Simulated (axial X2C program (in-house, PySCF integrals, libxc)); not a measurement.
**SgSi along the bond: PBE0, 2c**

All values were computed with an in-house all-electron X2C program for linear molecules (integrals from PySCF). Two-component (2c) means X2C with spin–orbit coupling and atomic mean-field two-electron Coulomb and Gaunt terms. Basis: Sg dyall-v2z [12s14p10d8f], Si dyall-v2z [7s7p1d] (cores contracted in-house); Gaussian nuclei, density fitting, unrestricted open shells. Masses: Sg 269 u (mass number), Si 27.977 u.

State: Ω = 1 (⟨Sz⟩ = -0.75, ⟨Lz⟩ = 1.75 at PBE0). Dipoles are positive if Si is the positive end.

Results along the bond:

| R (Å) | μ (D) | HOMO (eV) | LUMO (eV) |
| --- | --- | --- | --- |
| 2.091 | -2.371 | -5.71 | -2.98 |
| 2.160 | -2.444 | -5.60 | -2.98 |
| 2.229 | -2.495 | -5.51 | -2.98 |
| 2.298 | -2.528 | -5.44 | -2.99 |
| 2.378 | -2.549 | -5.37 | -3.01 |
| 2.459 | -2.558 | -5.33 | -3.04 |
| 2.562 | -2.561 | -5.28 | -3.09 |

The state is a single determinant with fixed occupations, the lowest that a limited PBE0 search found. Density functionals use the spin component along the axis (collinear). Other states lie close and PBE0, whose exact exchange favours high spin, may order them wrongly; the determinant shown need not be the ground state. The nearest other 2c determinant of the search, Ω = 2, lies 0.36 eV up at the distance of the search. The functionals have no current-density term, which raises determinants with orbital currents, atoms included. With several unpaired electrons one determinant need not be a pure state. The determinant is spin-polarised beyond a pure state at some levels (its spin-free form has ⟨S²⟩ too high), which makes Re and μ there less reliable.

Run time: the calculation behind this (2 atoms in its input) took 19 s on one thread (processor not recorded).
